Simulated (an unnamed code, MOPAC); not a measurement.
Ga13P13H30 nanodot, neutral singlet in the gas phase. The geometry has C3v symmetry (within 0.05 Å) and had no frequency check at the DFT level, so a distortion to lower symmetry isn't ruled out.

Z-matrix (Å, degrees):
```
Ga
P 1 2.3355
P 1 2.3825 2 109.14
H 3 1.4328 1 108.06 2 179.99
P 1 2.3827 2 109.12 3 119.95
H 5 1.4329 1 108.03 2 -179.92
P 1 2.3828 2 109.09 5 120.07
H 7 1.4329 1 108.02 2 179.95
Ga 2 2.3887 1 110.54 3 -179.98
H 9 1.5759 2 112.93 1 179.94
Ga 2 2.3889 1 110.58 3 59.99
H 11 1.5758 2 112.90 1 -179.89
Ga 2 2.3891 1 110.58 3 -59.97
H 13 1.5758 2 112.89 1 179.94
Ga 3 2.3956 4 107.30 1 -123.77
H 15 1.5744 3 113.61 4 -53.85
P 15 2.3590 16 119.55 3 120.83
H 17 1.4333 15 103.02 16 58.94
Ga 5 2.3957 6 107.29 1 123.73
H 19 1.5744 5 113.61 6 53.86
P 19 2.3589 20 119.56 5 -120.77
H 21 1.4334 19 103.04 20 -58.98
Ga 3 2.3958 4 107.33 15 -112.44
H 23 1.5744 3 113.58 4 53.84
P 23 2.3590 24 119.56 3 -120.83
H 25 1.4334 23 103.03 24 -58.92
Ga 7 2.3960 8 107.30 1 -123.75
H 27 1.5744 7 113.57 8 -53.87
P 27 2.3587 28 119.57 7 120.79
H 29 1.4334 27 103.06 28 59.04
Ga 7 2.3964 8 107.33 27 -112.48
H 31 1.5745 7 113.50 8 53.89
P 31 2.3588 32 119.56 7 -120.80
H 33 1.4334 31 103.04 32 -59.03
Ga 5 2.3964 6 107.35 19 112.49
H 35 1.5744 5 113.50 6 -53.90
P 35 2.3589 36 119.55 5 120.79
H 37 1.4334 35 103.03 36 58.96
P 31 2.4134 32 111.18 7 115.81
H 39 1.4306 31 107.54 32 57.77
H 39 1.4315 40 97.87 31 113.42
P 35 2.4135 36 111.20 5 -115.90
H 42 1.4306 35 107.49 36 -57.97
H 42 1.4315 43 97.87 35 -113.46
P 27 2.4136 28 111.18 7 -115.82
H 45 1.4308 27 107.61 28 -57.41
H 45 1.4316 46 97.86 19 113.43
Ga 21 2.4365 22 105.21 19 -115.53
H 48 1.5778 21 108.15 22 -68.67
H 48 1.5815 49 125.02 21 -128.29
Ga 17 2.4365 18 105.22 15 115.54
H 51 1.5775 17 108.13 18 68.89
H 51 1.5813 52 125.04 17 128.30
Ga 29 2.4368 30 105.29 27 115.46
H 54 1.5778 29 108.19 30 68.59
H 54 1.5815 55 125.01 29 128.27
```
Charge 0, spin multiplicity 1.

All levels are single points at this geometry (PBE-D3(BJ)/def2-SVP); Pople sets use spherical d functions. Orbital energies aren't observables, and empty levels follow the basis.

| level | HOMO (eV) | LUMO (eV) | gap (eV) | dipole (D) | vertical IE, Delta-SCF (eV) |
|---|---|---|---|---|---|
| PBE-D3(BJ)/def2-SVP in the unnamed code | -5.93 | -2.05 | 3.88 | 9.18 | 7.32 |
| PBE0-D3(BJ)/def2-SVP in the unnamed code | -6.94 | -1.36 | 5.58 | 9.72 | – |
| AM1 in MOPAC | -8.66 | -3.56 | 5.09 | 7.16 | – |
| PM3 in MOPAC | -10.38 | -5.89 | 4.49 | 18.21 | – |
| PM6 in MOPAC | -9.23 | -0.32 | 8.91 | 17.12 | – |
| PM7 in MOPAC | -9.66 | -0.76 | 8.89 | 14.07 | – |

The unnamed code is an electronic-structure program.
